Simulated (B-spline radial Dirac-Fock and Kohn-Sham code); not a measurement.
Form factor and incoherent scattering function of Am⁵⁷⁺

System: americium as Am⁵⁷⁺, configuration [Kr] 4d2.

The run's input, task.json:

```json
{"items": [{
  "Z": 95,
  "q": 57,
  "cfg": [[1, 0, 2], [2, 0, 2], [2, 1, 6], [3, 0, 2], [3, 1, 6], [3, 2, 10], [4, 0, 2], [4, 1, 6], [4, 2, 2]],
  "A": 243,
  "rrms": 5.9048,
  "do": ["scatter"],
  "s": [0.0, 0.05, 0.1, 0.15, 0.2, 0.25, 0.3, 0.35, 0.4, 0.45, 0.5, 0.6, 0.7, 0.8, 0.9, 1.0, 1.1, 1.2, 1.4, 1.6, 1.8, 2.0, 2.5, 3.0, 3.5, 4.0, 5.0, 6.0],
  "pz": [0, 0.1, 0.2, 0.3, 0.4, 0.5, 0.6, 0.8, 1.0, 1.2, 1.4, 1.6, 1.8, 2.0, 2.5, 3.0, 4.0, 5.0, 7.0, 10.0, 15.0, 20.0, 30.0, 40.0, 60.0, 100.0],
  "hv_scatter": [5000, 10000, 20000, 30000, 100000, 200000, 500000, 1000000]
}]}
```

Launch: `python xray_run.py task.json out`

Calculated with a radial atomic solver, using configuration-average Dirac-Fock orbitals. f₀ is the Fourier transform of the spherical electron density, S the Waller-Hartree incoherent function, and s = sin θ/λ. The electron scattering factor follows from the Mott-Bethe formula f_e = 0.023934 Å⁻¹·(Z − f₀)/s².

| s (Å⁻¹) | f₀ | S | f_e (Å) |
| --- | --- | --- | --- |
| 0 | 38.000 | 0.000 | – |
| 0.05 | 37.975 | 0.024 | 545.935 |
| 0.1 | 37.900 | 0.094 | 136.663 |
| 0.15 | 37.776 | 0.210 | 60.871 |
| 0.2 | 37.603 | 0.371 | 34.343 |
| 0.25 | 37.383 | 0.574 | 22.064 |
| 0.3 | 37.118 | 0.818 | 15.393 |
| 0.35 | 36.808 | 1.100 | 11.370 |
| 0.4 | 36.456 | 1.416 | 8.757 |
| 0.45 | 36.065 | 1.763 | 6.966 |
| 0.5 | 35.637 | 2.139 | 5.683 |
| 0.6 | 34.679 | 2.960 | 4.010 |
| 0.7 | 33.608 | 3.852 | 2.999 |
| 0.8 | 32.446 | 4.788 | 2.339 |
| 0.9 | 31.221 | 5.746 | 1.885 |
| 1 | 29.956 | 6.710 | 1.557 |
| 1.1 | 28.675 | 7.665 | 1.312 |
| 1.2 | 27.398 | 8.601 | 1.124 |
| 1.4 | 24.927 | 10.400 | 0.856 |
| 1.6 | 22.651 | 12.084 | 0.676 |
| 1.8 | 20.628 | 13.646 | 0.549 |
| 2 | 18.871 | 15.084 | 0.456 |
| 2.5 | 15.469 | 18.137 | 0.305 |
| 3 | 12.976 | 20.546 | 0.218 |
| 3.5 | 10.927 | 22.558 | 0.164 |
| 4 | 9.184 | 24.322 | 0.128 |
| 5 | 6.691 | 27.264 | 0.085 |
| 6 | 5.386 | 29.516 | 0.060 |

f₀ starts at the number of electrons, 38, and has fallen to half at s ≈ 1.99 Å⁻¹. The sum of ⟨r²⟩ over the electrons is 1.358 bohr². For an ion f_e diverges as s goes to zero, because of the net charge.
